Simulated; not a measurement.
Results of a calculation; reference values are marked as such.
Excited configurations of No: one electron is placed in a higher orbital outside [Rn] 5f14 7s1. The ground configuration is [Rn] 5f14 7s2. Level of theory: Dirac Kohn-Sham, LDA (Slater exchange, Perdew-Wang correlation), spin-unpolarised, spherical densities, finite nucleus; open shells fill j = l - 1/2 first; Fermi nuclear charge, rms radius 5.9 fm (estimated from 0.836 A^(1/3) + 0.57 fm) (a radial shooting solver on a logarithmic mesh with Libxc functionals). Excitation = E - E(ground); binding = E(ion) - E, where the ion is the core of charge +1; n* = 1/sqrt(2 binding) in atomic units, and the quantum defect is n - n*.

\begin{tabular}{lrrrr}
outer orbital & excitation (eV) & binding (eV) & n* & quantum defect \\ \hline
6d3/2 & 3.648 & 3.518 & 1.967 & 4.033 \\
6f5/2 & 6.243 & 0.922 & 3.841 & 2.159 \\
7p1/2 & 3.052 & 4.113 & 1.819 & 5.181 \\
7d3/2 & 5.715 & 1.451 & 3.063 & 3.937 \\
7f5/2 & 6.523 & 0.642 & 4.602 & 2.398 \\
\end{tabular}

The Delta-SCF ionisation energy is 7.166 eV (NIST Atomic Spectra Database: 6.626 eV, measured). Self-interaction in the functional shifts the binding energies and quantum defects, so they are the method's values and not measured ones. Spin polarisation and multiplet splitting are left out, so open shells lie too high by an amount that depends on their filling.

Beside tabulated values, note that spin-unpolarised runs miss the spin-polarisation part of the exchange energy of open shells.

Timing: 7 timed runs behind this took 0.29 to 0.37 s of wall time each (median 0.33 s), on one thread (processor not recorded).
